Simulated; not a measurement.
A set of 12 reactions (ligand exchange), with CCSD(T)/CBS values in kJ/mol:

| reaction | ΔE |
| --- | --- |
| `C=C[Si@H](O)[Si@@H](O)Cl` + CH₃OH → `CO[SiH](O)Cl` + `C=C[SiH2]O` | -130.2 |
| `FCN[SiH3]` + `C[O][Sc]([OH])[Cl]` → `C[O][Sc]([Cl])[O][SiH3]` + `NCF` | -72.6 |
| `[CH3][Al]([SiH3])[Cl]` + `C#C[SeH]` → `C#C[Se][SiH3]` + `[CH3][AlH][Cl]` | -57.3 |
| `C[O][In]([F])[SH]` + H₂S → `[F][In]([SH])[SH]` + CH₃OH | -68.5 |
| `B[SiH2]N=C` + `N[SiH3]` → `B[SiH2]N[SiH3]` + `C=N` | -21.2 |
| `C=[C](F)[GeH2][CH3]` + H–F → `[CH3][GeH2][F]` + `C=CF` | -72.5 |
| `C[O][In]([CH3])[F]` + H₂Se → `[CH3][In]([F])[SeH]` + CH₃OH | -84.6 |
| `C=C=C(N)[SiH3]` + `C[NH][AlH][F]` → `C[N]([SiH3])[AlH][F]` + `C=C=CN` | -43.4 |
| `O[BH][SbH2]` + `N[SiH](O)F` → `N[SiH](F)[O][SbH2]` + `BO` | -7.2 |
| `O[SiH](O)C[SiH](O)Cl` + `N[SiH](O)Cl` → `O[SiH](O)N[SiH](O)Cl` + `C[SiH](O)Cl` | -49.5 |
| `NC(N)=C[SiH3]` + `OCO` → `OCO[SiH3]` + `C=C(N)N` | -59.4 |
| `S[SiH2][SnH3]` + `O[SiH3]` → `[SiH3]O[SiH2]S` + `[SnH4]` | -88.4 |

Program: an electronic-structure code. Geometries: PBE0-D4/def2-TZVP. ΔE: electronic, gas phase. CCSD(T)/CBS is the MP2 limit (def2-TZVPP, def2-QZVPP) plus CCSD(T) − MP2 in def2-TZVPP, frozen cores. This one scheme is used for every species. DFT in def2-TZVPP. B3LYP here is the variant with VWN-RPA as its local correlation; programs differ in this. Elements past krypton have def2 core potentials. For Ge, In, Sb, Sc, Se, Sn outer-core shells are correlated without core-valence functions, which leaves a few kJ/mol of doubt a bond. Scalar relativity is left out up to krypton. Each species was taken in one conformer, which may not be the lowest.

(1) Give the mean, mean absolute and largest difference (level minus CCSD(T)/CBS, kJ/mol) for: PBE-D4, r2SCAN-D4, ωB97X-V, B2PLYP, PBE, r2SCAN, PBE0, B3LYP, HF/def2-TZVPP, SCS-MP2/def2-TZVPP, CCSD(T)/def2-TZVPP, HF/def2-QZVPP, SCS-MP2/def2-QZVPP, CCSD/CBS(def2). (Estimate.)

The largest T1 diagnostic in the set is 0.016, for `C[O][In]([F])[SH]` (customary mark 0.02).

CCSD(T)/CBS is a level of theory with its own doubt, and the functionals carry their triple-zeta basis error, so these figures describe this set and don't rank the functionals.

Results:

(1) The program gave:
```json
{"level": "PBE-D4", "mean": "8.4", "mean absolute": "9.6", "largest": "25.2"}
{"level": "r2SCAN-D4", "mean": "0.4", "mean absolute": "3.4", "largest": "-11.3"}
{"level": "ωB97X-V", "mean": "-0.5", "mean absolute": "3.4", "largest": "-12.8"}
{"level": "B2PLYP", "mean": "-2.7", "mean absolute": "4.0", "largest": "-15.4"}
{"level": "PBE", "mean": "7.7", "mean absolute": "10.2", "largest": "21.0"}
{"level": "r2SCAN", "mean": "0.2", "mean absolute": "3.5", "largest": "-13.3"}
{"level": "PBE0", "mean": "3.6", "mean absolute": "8.7", "largest": "13.2"}
{"level": "B3LYP", "mean": "-2.3", "mean absolute": "5.1", "largest": "-22.0"}
{"level": "HF/def2-TZVPP", "mean": "-14.9", "mean absolute": "15.5", "largest": "-36.8"}
{"level": "SCS-MP2/def2-TZVPP", "mean": "-4.2", "mean absolute": "4.7", "largest": "-12.6"}
{"level": "CCSD(T)/def2-TZVPP", "mean": "-0.3", "mean absolute": "1.9", "largest": "-7.2"}
{"level": "HF/def2-QZVPP", "mean": "-15.9", "mean absolute": "16.5", "largest": "-39.5"}
{"level": "SCS-MP2/def2-QZVPP", "mean": "-4.3", "mean absolute": "5.0", "largest": "-9.5"}
{"level": "CCSD/CBS(def2)", "mean": "-1.9", "mean absolute": "1.9", "largest": "-4.3"}
```

Wall-clock times of runs on species here (2 to 14 atoms): PBE-D4/def2-TZVPP single point (46 runs), 0.2 to 19 s each on 2 to 4 threads, plus one NVIDIA H100 GPU for 4 of the runs; r2SCAN-D4/def2-TZVPP single point (46 runs), 0.45 to 15 s each on 2 to 4 threads, plus one NVIDIA H100 GPU for 4 of the runs; wB97X-V/def2-TZVPP single point (46 runs), 0.4 to 16 s each on 2 to 4 threads, plus one NVIDIA H100 GPU for 4 of the runs; MP2/def2-QZVPP single point (36 runs), 3.5 to 40 s each on 2 to 4 threads, plus one NVIDIA H100 GPU for 5 of the runs; PBE0-D4/def2-TZVP relaxation (46 runs), 0.6 s to 1.8 min each on 2 to 4 threads, plus one NVIDIA H100 GPU for 5 of the runs; PBE0-D4/def2-TZVP vibrational analysis (38 runs), 1.2 s to 4 min each on 2 to 4 threads, plus one NVIDIA H100 GPU for one of the runs. They ran on various AMD EPYC, Arm Neoverse and Intel Xeon processors (where recorded). Some hosts and some GPUs were shared, and the program was a development build.
